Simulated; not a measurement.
Exchange energies: the exact (Fock) value of the Kohn-Sham orbitals and density-functional approximations, as 100 (|E| - |E exact|)/|E exact|, negative where the magnitude is too small. Species: Pa26+ [Kr] 4d10 4f14 5s2 5p3; B3+ [He]. All-electron calculation, non-relativistic Kohn-Sham, PBE, spin-polarised, spherical densities, point nucleus. Program: a radial shooting solver on a logarithmic mesh with Libxc functionals. Every spin shell is full or empty, so the densities are truly spherical. Functionals are evaluated on that one density, not self-consistently.

functional          Pa26+       B3+
exact (hartree)  -399.080  -2.88981
LDA                 -3.82    -14.05
B88                 +0.03     -0.51
PBEsol              -1.81     -6.04
PW91                -0.01     -1.40
WC                  -0.67     -3.71
AM05                -3.59    -10.84
SOGGA               -1.82     -6.26
APBE                +0.20     -0.13
r2SCAN              -0.24     +0.20
MS2                 -0.72     +0.27
TASK                -1.78     +0.20

Time and hardware: of two timed runs behind this, the shorter took 0.11 s of wall time and the longer 0.35 s, on one thread (processor not recorded).
